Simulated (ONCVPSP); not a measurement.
Building the ONCV potential for fermium (PBE, scalar-relativistic).

ONCVPSP 4.0.1 input, shortened (lines: element, Z, core and valence counts, functional; n l f; lmax; l rc ep ncon nbas qcut; lloc lpopt rc5 dvloc0; l nproj debl; icmod fcfact rcfact), PBE, scalar-relativistic:

```
  Fm 100.00   13    4        4      upf
    1    0    2.00
    2    0    2.00
    2    1    6.00
    3    0    2.00
    3    1    6.00
    3    2   10.00
    4    0    2.00
    4    1    6.00
    4    2   10.00
    4    3   14.00
    5    0    2.00
    5    1    6.00
    5    2   10.00
    5    3   12.00
    6    0    2.00
    6    1    6.00
    7    0    2.00
    3
    0    2.35    0.00    4    7    4.90
    1    2.60    0.00    4    8    4.90
    2    2.30    0.03    4    9    4.10
    3    0.90    0.00    4    9   11.80
    4    5    0.85    2.00
    0    2    1.50
    1    1    0.60
    2    2    0.90
    3    3    2.90
    1    0.35    0.00
```

In the d channel the program set the typed energies aside and used 0.050, 0.950 Ha.

Poles of the logarithmic derivatives, all-electron (AE) and pseudo (PS). Narrow ghost or core levels that the grid stepped over were put in at their known energies. s: poles at -2.1, 2.6 (AE) and -2.1, 2.3, 3.9 (PS) Ha. p: poles at -0.8, 2.9 (AE) and -0.8, 2.1 (PS) Ha. d: poles at 1.2 (AE) and -1.1, 1.2 (PS) Ha. f: poles at no energy (AE) and no energy (PS) Ha. Test radii: s 2.39, p 2.64, d 2.33, f 0.91 bohr.

* Cutoffs needed: 272 Ha and 426 Ha (the cutoffs (Ha) at which the residual kinetic energy of the hardest occupied pseudo-wave falls to 1 and 0.1 mHa per electron)
* Ghost test: ghosts flagged at negative energy: s at -449.8 eV, p at -276.9 eV, d at -29.6 eV; GHOST(+) flagged for f at 425.8 eV; a true bound ghost makes a file unfit for plane-wave use
* Largest excitation error: +33 meV (all-electron minus pseudo) for 5f11 6s2 6p6 7s2, out of 4 test configurations
* rms error of d²Exc/dni dnj: 4.32 mHa without and 1.80 mHa with the model core

The ONCVPSP run behind this took 6.7 s (wall time) on one thread (processor not recorded).
